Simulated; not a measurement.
Program: an electronic-structure code. Geometries: PBE0-D4/def2-TZVP. ΔE: electronic, gas phase. CBS: MP2 limit from def2 TZ/QZ plus the TZ coupled-cluster correction, frozen cores. This one scheme is used for every species. Functionals use def2-TZVPP. Each species was taken in one conformer, which may not be the lowest.

Reaction (ligand exchange at a B–C bond): `BC(F)F` + `COC(O)S` → `BSC(O)OC` + `FCF`

Task: Is it downhill or uphill in electronic energy at CCSD(T)/CBS, and by how much? (Best estimate.)

Result: the program gave: Downhill: ΔE = -32.0 kcal/mol.

Task: What do these levels give: ωB97X-V, ωB97M-V, PBE, PBE0, HF/def2-TZVPP, CCSD/CBS(def2)? (An estimate is asked.)

Result: Computed: ωB97X-V -30.3, ωB97M-V -30.7, PBE -33.7, PBE0 -32.6, HF/def2-TZVPP -27.3, CCSD/CBS(def2) -30.6 kcal/mol.

Largest T1 diagnostic among the species: 0.014.

From PBE to PBE0 (25 % exact exchange), in def2-TZVPP and without D4, ΔE moves by +1.1 kcal/mol. In def2-TZVPP, CCSD(T) changes the Hartree–Fock value by −5.0 kcal/mol (the triples alone add −1.5 kcal/mol) and MP2 changes it by −6.4 kcal/mol. The D4 term adds −1.1 kcal/mol with B3LYP and −0.7 kcal/mol with PBE0; it sums over pairs of atoms, weighted by their polarisabilities, and B3LYP, whose exchange is more repulsive, gets the larger term.

B3LYP here is the variant with VWN-RPA as its local correlation; programs differ in this.

Wall times of runs on species here (5 to 13 atoms): PBE0-D4/def2-TZVPP single point (4 runs), 0.45 to 4 s each on 2 to 4 threads, plus one NVIDIA H100 GPU for one of the runs; PBE0-D4/def2-TZVP vibrational analysis (2 runs), 7 to 67 s each on 2 threads. They ran on various AMD EPYC, Arm Neoverse and Intel Xeon processors (where recorded). Some hosts and some GPUs were shared with other jobs. The program was a development build.
